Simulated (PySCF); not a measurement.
Task: Write Cartesian coordinates for Ti(C5H4Me)(NH2)3 (`C[c-]12->[Ti+]345([NH2])([NH2])([NH2])<-[cH]([cH]->3[cH]->41)[cH]->52`) as optimised with PBE0-D3(BJ)/def2-SVP. (Singlet state.)

Result: 
```xyz
23
C6H13N3Ti angstrom
Ti    -0.122    0.385   -0.786
C      0.232   -0.711    1.302
C      0.723   -2.122    1.320
C      1.021    0.462    1.303
C      0.160    1.587    1.252
C     -1.172    1.114    1.248
C     -1.129   -0.296    1.259
H      0.141   -2.745    0.625
H      0.641   -2.560    2.328
H      1.779   -2.180    1.018
H      2.109    0.494    1.298
H      0.473    2.630    1.207
H     -2.070    1.726    1.180
H     -1.990   -0.964    1.225
N      1.580    0.328   -1.605
H      1.804    0.976   -2.354
H      2.427   -0.134   -1.286
N     -0.945    1.861   -1.626
H     -1.108    2.796   -1.266
H     -1.493    1.718   -2.471
N     -0.953   -1.122   -1.575
H     -0.495   -1.593   -2.350
H     -1.757   -1.660   -1.267
```

Any rigid rotation of these coordinates is as good. Atoms count from 1 in this order. The C–C distances run from 1.411 Å (C6–C7) to 1.494 Å (C2–C3), a spread of 0.083 Å. The 5 C–Ti bonds span 2.379 Å (Ti1–C7) to 2.402 Å (Ti1–C6), a spread of 0.023 Å. N15 (nitrogen bonded to Ti and 2 H) is almost planar (angles 129.0°, 119.9° and 109.8°, sum 358.6°, 0.08 Å off the plane of its three neighbours). Ti1 (titanium bonded to 5 C and 3 N) has angles from 34.3° to 144.5°.

Bonds between heavy atoms (Å): Ti1–C2 2.385, Ti1–C4 2.382, Ti1–C5 2.383, Ti1–C6 2.402, Ti1–C7 2.379, Ti1–N15 1.890, Ti1–N18 1.888, Ti1–N21 1.894, C2–C3 1.494, C2–C4 1.414, C2–C7 1.424, C4–C5 1.418, C5–C6 1.413, C6–C7 1.411.

The calculation used PBE0-D3(BJ)/def2-SVP geometry optimisation, gas phase in PySCF.

Point group: C1 (no symmetry element, even within 0.4 Å). No frequency check. Torsions: Ti1–C2–C4–Ti1 0°, Ti1–C2–C7–Ti1 0°, Ti1–C4–C5–Ti1 0°, Ti1–C5–C6–Ti1 0°, Ti1–C6–C7–Ti1 0°.

Cost: the PBE0-D3(BJ)/def2-SVP geometry optimisation behind this (23 atoms in its input) took 2.7 min of wall time on 2 threads of AMD EPYC 9R45, with a peak memory of 1.5 GiB. The host was shared, so the time is rough.
